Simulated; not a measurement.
A set of 12 reactions (substitution), with CCSD(T)/CBS values in kJ/mol:

```tsv
reaction	ΔE
`CCCCC(O)CC` + `NCS` → `CCSCN` + `CCC(O)CC`	-9.5
`F[Si@H]1S[C@@H]1[GeH3]` + H–F → `F[C@H]1S[Si@@H]1F` + GeH₄	101.4
`BCC[SiH2]Cl` + `OC(F)F` → `BCOC(F)F` + `C[SiH2]Cl`	44.4
`[SiH3][SiH2]SCS` + `BN` → `BNCS` + `[SiH3][SiH2]S`	19.2
`CBC(C)F` + `C[NH][In]([Cl])[Cl]` → `C[N](C)[In]([Cl])[Cl]` + `CBCF`	37.7
`CC/C=C\CC` + `NC(N)O` → `COC(N)N` + `C/C=C\CC`	40.4
`FC(Cl)C(F)(F)Br` + H–F → `FC(Cl)C(F)(F)F` + HBr	-26.8
`C[B]([GaH2])CO` + `O=CO` → `O=COCO` + `C[BH][GaH2]`	61.9
`B[CH2][SnH3]` + CH₃SH → `CS[CH2][SnH3]` + BH₃	87.3
`C[SiH2][SiH2][AlH2]` + `N[SiH2]F` → `CN[SiH2]F` + `[AlH2][SiH2][SiH3]`	79.0
`C[CH2][Zn][CH3]` + H₂S → `[CH3][Zn][CH2]S` + CH₄	-11.4
`CB(C)N[SiH3]` + `NCF` → `CNCF` + `CBN[SiH3]`	74.6
```

Gas-phase electronic energies from the program, PBE0-D4/def2-TZVP geometries. CCSD(T)/CBS adds triple-zeta CCSD(T) − MP2 to the extrapolated MP2 energy (def2 sets, frozen cores). This one scheme is used for every species. Double bonds are as drawn, so ΔE can hold a change between cis and trans. DFT in def2-TZVPP. B3LYP here is the variant with VWN-RPA as its local correlation; programs differ in this. def2 core potentials past Kr. For Br, Ga, Ge, In, Sn outer-core shells are correlated without core-valence functions, which leaves a few kJ/mol of doubt a bond. Scalar relativity is left out up to krypton. One conformer a species, not always the lowest. Close contacts that the SMILES don't draw, and that count in the energies: O···Ga 2.33 Å in `C[B]([GaH2])CO`.

Q: Give the mean, mean absolute and largest difference (level minus CCSD(T)/CBS, kJ/mol) for: PBE-D4, B3LYP-D4, ωB97X-V, ωB97M-V, PBE0, B3LYP, HF/def2-TZVPP, SCS-MP2/def2-TZVPP, CCSD/def2-TZVPP, CCSD(T)/def2-TZVPP, MP2/def2-QZVPP, SCS-MP2/def2-QZVPP, HF/CBS(def2), MP2/CBS(def2). (An estimate is asked.)

A: Computed: 
```csv
level,mean,mean absolute,largest
PBE-D4,-3.4,5.3,-27.6
B3LYP-D4,-5.7,5.8,-25.0
ωB97X-V,-6.4,6.7,-24.4
ωB97M-V,-3.2,4.2,-20.3
PBE0,-4.3,6.1,-24.4
B3LYP,-8.9,10.0,-36.6
HF/def2-TZVPP,-13.4,14.6,-45.5
SCS-MP2/def2-TZVPP,-2.3,2.6,-5.3
CCSD/def2-TZVPP,-3.0,4.6,-14.9
CCSD(T)/def2-TZVPP,-2.2,3.2,-9.3
MP2/def2-QZVPP,3.3,4.4,13.6
SCS-MP2/def2-QZVPP,-1.1,1.6,-5.9
HF/CBS(def2),-13.7,14.9,-45.4
MP2/CBS(def2),4.3,5.8,16.0
```

The largest T1 diagnostic in the set is 0.016, for `O=CO` (customary mark 0.02).

CCSD(T)/CBS is a level of theory with its own doubt, and the functionals carry their triple-zeta basis error, so these figures describe this set and don't rank the functionals.

Wall times of runs on species here (2 to 24 atoms): PBE-D4/def2-TZVPP single point (47 runs), 0.2 to 6 s each on 2 to 4 threads, plus one NVIDIA H100 GPU for 5 of the runs; wB97X-V/def2-TZVPP single point (47 runs), 0.4 to 20 s each on 2 to 4 threads, plus one NVIDIA H100 GPU for 5 of the runs; MP2/def2-QZVPP single point (35 runs), 3.7 to 44 s each on 2 to 4 threads, plus one NVIDIA H100 GPU for 6 of the runs; PBE0-D4/def2-TZVP vibrational analysis (37 runs), 1.2 s to 8.7 min each on 2 to 4 threads, plus one NVIDIA H100 GPU for 4 of the runs. They ran on various AMD EPYC, Arm Neoverse and Intel Xeon processors (where recorded). Some hosts and some GPUs were shared, so the times are rough. The program was a development build.
